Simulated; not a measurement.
Values are calculated unless marked as measured or tabulated.
The curium anion Cm- inside a hard spherical wall (all orbitals vanish at R), configuration held at [Rn] 5f7 6d2 7s2 and not refilled when levels cross. Code: a radial shooting solver on a logarithmic mesh with Libxc functionals. Model: scalar-relativistic Kohn-Sham, r2SCAN, spin-polarised, spherical densities, finite nucleus; open shells are filled with parallel spins first (spin-orbit coupling, left out, can overturn this in heavy ions); meta-GGA in the generalised Kohn-Sham scheme; Fermi nuclear charge, rms radius 5.8153 fm. Eigenvalues in eV for spin up, with the zero of energy where the potential of the charges vanishes at infinity; a dash marks a level that is unbound or too diffuse for the functional's potential to be trusted. A positive occupied level is held by the wall or, in an anion where self-interaction has pushed it up, behind a barrier. The pressure on the wall is -dE/dV.

R (bohr)  E (hartree)  kinetic (hartree)    e(6p)   e(5f)   e(7s)   e(6d)  e(7p, empty)  e(7d, empty)  pressure (GPa)
12        -31203.2616          37341.230  -22.248  -2.827  -0.320   2.476         2.630         5.275          0.0494
8         -31203.2105          37341.451  -20.346  -0.897   1.068   4.105         4.928        11.073            1.35
6         -31203.0352          37342.112  -17.431   2.137   4.001   6.914         9.827        20.818            11.7
3.5       -31200.6015          37351.567   -4.628  16.699  30.233  23.740        48.934        78.872             671
3         -31197.8042          37362.498    4.598  26.809  54.039  36.921        80.400        119.34            2200
2.5       -31190.5521          37389.330   24.217  45.880  105.97  64.845        144.61        197.18            8690

Time and hardware: 6 timed runs behind this took 0.36 to 0.44 s of wall time each (median 0.39 s), on one thread (processor not recorded).
